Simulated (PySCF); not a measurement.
HKO, singlet, geometry from GFN2-xTB (such geometries of metal compounds can be far from the true shape).

Here is a job for PySCF.
```python
from pyscf import gto, scf, dft

mol = gto.M(
    atom='''
K    -0.515992   -0.253325   -0.435053
O     1.047786    0.444316    0.880931
H     1.421565    1.258641    1.218564
''',
    basis='6-31g*',
    charge=0,
    spin=0,
    verbose=4,
)

mf = dft.RKS(mol)
mf.xc = 'r2scan'
mf = mf.density_fit(auxbasis='def2-universal-jkfit')
mf.kernel()
```

Q: What does this run give for the nuclear repulsion energy, Mulliken (on the basis functions themselves) charges in atom order, dipole moment, number of basis functions?

A: 
```json
{
  "nuclear_repulsion_energy": "45.0606 Eh",
  "Mulliken (on the basis functions themselves) charges in atom order": "K1 0.63, O2 -0.97, H3 0.34",
  "dipole_moment": "6.35 D",
  "number_of_basis_functions": "38"
}
```
